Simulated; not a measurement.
**Molecular dynamics, step by step**

C$_{2}$H$_{6}$OSi (SMILES [C-]#[O+].C[SiH3]), closed shell, PBE0-D4/def2-SVP. Settings (timestep in fs, temperature in K; T counts 24 degrees of freedom):

```yaml
hamiltonian: {xc: pbe0, dispersion: d4}
md: {n_steps: 30, timestep: 1.0, temperature: 200, ensemble: nve, seed: 836, initial_velocities: maxwell_boltzmann}
```

Start (the SMILES describes the start alone):

C1  (0.447, 0.138, -3.192)
O2  (0.624, -0.914, -2.837)
C3  (0.803, -0.214, 0.753)
Si4  (-0.972, 0.375, 0.754)
H5  (1.467, 0.552, 0.347)
H6  (0.914, -1.116, 0.146)
H7  (1.133, -0.445, 1.768)
H8  (-1.121, 1.597, 1.590)
H9  (-1.875, -0.676, 1.297)
H10  (-1.421, 0.703, -0.627)
(Å)

```json
{"step": "0", "time (fs)": "0.00", "potential energy less the start (meV)": "0.0", "kinetic energy (meV)": "206.8", "T (K)": "200"}
{"step": "2", "time (fs)": "2.00", "potential energy less the start (meV)": "27.7", "kinetic energy (meV)": "180.2", "T (K)": "174"}
{"step": "4", "time (fs)": "4.00", "potential energy less the start (meV)": "66.0", "kinetic energy (meV)": "142.9", "T (K)": "138"}
{"step": "6", "time (fs)": "6.00", "potential energy less the start (meV)": "67.5", "kinetic energy (meV)": "139.9", "T (K)": "135"}
{"step": "8", "time (fs)": "8.00", "potential energy less the start (meV)": "94.6", "kinetic energy (meV)": "113.8", "T (K)": "110"}
{"step": "10", "time (fs)": "10.00", "potential energy less the start (meV)": "107.2", "kinetic energy (meV)": "101.2", "T (K)": "98"}
{"step": "12", "time (fs)": "12.00", "potential energy less the start (meV)": "102.5", "kinetic energy (meV)": "105.1", "T (K)": "102"}
{"step": "14", "time (fs)": "14.00", "potential energy less the start (meV)": "114.9", "kinetic energy (meV)": "93.5", "T (K)": "90"}
{"step": "16", "time (fs)": "16.00", "potential energy less the start (meV)": "114.0", "kinetic energy (meV)": "94.0", "T (K)": "91"}
{"step": "18", "time (fs)": "18.00", "potential energy less the start (meV)": "110.3", "kinetic energy (meV)": "98.0", "T (K)": "95"}
{"step": "20", "time (fs)": "20.00", "potential energy less the start (meV)": "87.9", "kinetic energy (meV)": "120.5", "T (K)": "117"}
{"step": "22", "time (fs)": "22.00", "potential energy less the start (meV)": "54.1", "kinetic energy (meV)": "152.9", "T (K)": "148"}
{"step": "24", "time (fs)": "24.00", "potential energy less the start (meV)": "69.0", "kinetic energy (meV)": "139.2", "T (K)": "135"}
{"step": "26", "time (fs)": "26.00", "potential energy less the start (meV)": "76.9", "kinetic energy (meV)": "131.6", "T (K)": "127"}
{"step": "28", "time (fs)": "28.00", "potential energy less the start (meV)": "60.6", "kinetic energy (meV)": "146.9", "T (K)": "142"}
{"step": "30", "time (fs)": "30.00", "potential energy less the start (meV)": "63.1", "kinetic energy (meV)": "145.3", "T (K)": "140"}
```

Step 6, positions (Å) and forces (eV/Å):

| atom | x | y | z | Fx | Fy | Fz |
| --- | --- | --- | --- | --- | --- | --- |
| C1 | 0.460 | 0.148 | -3.184 | 0.107 | -0.723 | 0.250 |
| O2 | 0.613 | -0.913 | -2.812 | -0.106 | 0.721 | -0.243 |
| C3 | 0.827 | -0.219 | 0.740 | -0.042 | -0.122 | -0.175 |
| Si4 | -0.982 | 0.377 | 0.749 | 0.248 | -0.194 | 0.546 |
| H5 | 1.448 | 0.562 | 0.246 | -0.068 | -0.384 | 0.225 |
| H6 | 0.870 | -1.145 | 0.139 | -0.025 | 0.217 | -0.279 |
| H7 | 1.297 | -0.536 | 1.693 | -0.334 | 0.523 | 0.016 |
| H8 | -1.215 | 1.614 | 1.567 | 0.171 | 0.005 | -0.133 |
| H9 | -1.910 | -0.641 | 1.331 | 0.054 | -0.117 | -0.054 |
| H10 | -1.408 | 0.631 | -0.652 | -0.005 | 0.074 | -0.154 |

Step 8, positions (Å) and forces (eV/Å):

```json
{"atom": "C1", "x": "0.465", "y": "0.148", "z": "-3.180", "Fx": "0.067", "Fy": "-0.468", "Fz": "0.160"}
{"atom": "O2", "x": "0.610", "y": "-0.911", "z": "-2.805", "Fx": "-0.064", "Fy": "0.465", "Fz": "-0.156"}
{"atom": "C3", "x": "0.836", "y": "-0.224", "z": "0.736", "Fx": "-0.663", "Fy": "0.673", "Fz": "-0.329"}
{"atom": "Si4", "x": "-0.984", "y": "0.377", "z": "0.749", "Fx": "0.097", "Fy": "-0.235", "Fz": "0.226"}
{"atom": "H5", "x": "1.441", "y": "0.544", "z": "0.224", "Fx": "0.065", "Fy": "-0.127", "Fz": "0.110"}
{"atom": "H6", "x": "0.853", "y": "-1.119", "z": "0.131", "Fx": "0.003", "Fy": "-0.543", "Fz": "-0.685"}
{"atom": "H7", "x": "1.326", "y": "-0.529", "z": "1.656", "Fx": "-0.070", "Fy": "0.278", "Fz": "0.665"}
{"atom": "H8", "x": "-1.236", "y": "1.625", "z": "1.554", "Fx": "0.212", "Fy": "-0.069", "Fz": "-0.191"}
{"atom": "H9", "x": "-1.925", "y": "-0.643", "z": "1.343", "Fx": "0.216", "Fy": "0.036", "Fz": "-0.158"}
{"atom": "H10", "x": "-1.409", "y": "0.616", "z": "-0.688", "Fx": "0.137", "Fy": "-0.010", "Fz": "0.358"}
```

Step 20, positions (Å) and forces (eV/Å):

```tsv
atom	x	y	z	Fx	Fy	Fz
C1	0.493	0.156	-3.160	0.065	-0.709	0.260
O2	0.587	-0.901	-2.758	-0.060	0.704	-0.271
C3	0.839	-0.233	0.678	-1.043	1.003	-0.137
Si4	-0.987	0.371	0.749	0.880	-0.145	-0.079
H5	1.450	0.497	0.139	0.078	0.297	-0.085
H6	0.818	-1.114	0.052	0.120	-0.778	-0.172
H7	1.310	-0.411	1.633	0.186	-0.312	0.578
H8	-1.213	1.695	1.409	0.101	-0.101	0.112
H9	-1.879	-0.662	1.341	-0.052	-0.049	0.160
H10	-1.359	0.524	-0.670	-0.275	0.092	-0.367
```

Last step (30):

| atom | x (Å) | y (Å) | z (Å) |
| --- | --- | --- | --- |
| C1 | 0.5177 | 0.1556 | -3.1407 |
| O2 | 0.5684 | -0.8870 | -2.7211 |
| C3 | 0.7943 | -0.2158 | 0.6212 |
| Si4 | -0.9682 | 0.3571 | 0.7391 |
| H5 | 1.4260 | 0.5280 | 0.1234 |
| H6 | 0.8946 | -1.1821 | 0.1580 |
| H7 | 1.1722 | -0.3894 | 1.6231 |
| H8 | -1.0813 | 1.6915 | 1.3821 |
| H9 | -1.8087 | -0.6605 | 1.4206 |
| H10 | -1.4692 | 0.5026 | -0.6561 |

The run took about 36 s on 4 CPU threads of an Intel Xeon Platinum 8488C (shared host).
